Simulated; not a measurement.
C2H8AlN, closed shell: a nudged elastic band.

The input file, in.yaml:

```yaml
crystal:
  periodic: [false, false, false]
  atoms:
    - {symbol: Al, position_ang: [-0.737292, 1.184017, 1.222780]}
    - {symbol: N, position_ang: [-0.032939, 0.052735, 0.054511]}
    - {symbol: C, position_ang: [0.429300, -1.270680, 0.395997]}
    - {symbol: C, position_ang: [0.143638, 0.350706, -1.346137]}
    - {symbol: H, position_ang: [-0.213671, 1.357237, -1.575967]}
    - {symbol: H, position_ang: [-0.859203, 0.697415, 2.725330]}
    - {symbol: H, position_ang: [-1.194593, 2.600315, 0.680316]}
    - {symbol: H, position_ang: [1.498750, -1.394713, 0.173306]}
    - {symbol: H, position_ang: [0.283768, -1.469151, 1.460435]}
    - {symbol: H, position_ang: [-0.110533, -2.044798, -0.167945]}
    - {symbol: H, position_ang: [1.201239, 0.293063, -1.640912]}
    - {symbol: H, position_ang: [-0.408465, -0.356248, -1.981816]}
basis:
  gaussian: {orbitals: def2-SVP}
hamiltonian: {xc: pbe0, dispersion: d4}
neb:
  images: 0
  climbing: true
  max_iterations: 30
  initial_path: idpp
  final_atoms:
    - {symbol: Al, position_ang: [-1.049164, 1.243477, 0.693267]}
    - {symbol: N, position_ang: [0.138224, -0.089651, -0.272490]}
    - {symbol: C, position_ang: [0.675214, -1.188091, 0.503475]}
    - {symbol: C, position_ang: [0.409886, 0.016630, -1.500859]}
    - {symbol: H, position_ang: [-1.378049, 2.225856, -0.533428]}
    - {symbol: H, position_ang: [-2.211346, 0.259768, 1.199315]}
    - {symbol: H, position_ang: [-0.025372, 1.760460, 1.815310]}
    - {symbol: H, position_ang: [1.301098, -1.848502, -0.101404]}
    - {symbol: H, position_ang: [1.255080, -0.776487, 1.331514]}
    - {symbol: H, position_ang: [-0.157211, -1.749157, 0.932027]}
    - {symbol: H, position_ang: [-0.007929, 0.851539, -2.056598]}
    - {symbol: H, position_ang: [1.049568, -0.705941, -2.010230]}
```

Run by:

```bash
dft run in.yaml --threads 4 --pin off --events-out ev --progress --plain --max-ram 9574MiB
```

The run's output:

```
Error: invalid value for `neb.images`: must be ≥ 1; got 0
```

The run took about 0.05 s on 4 CPU threads of an Arm Neoverse V2 (shared host).


The program refused the input. A band needs at least one image.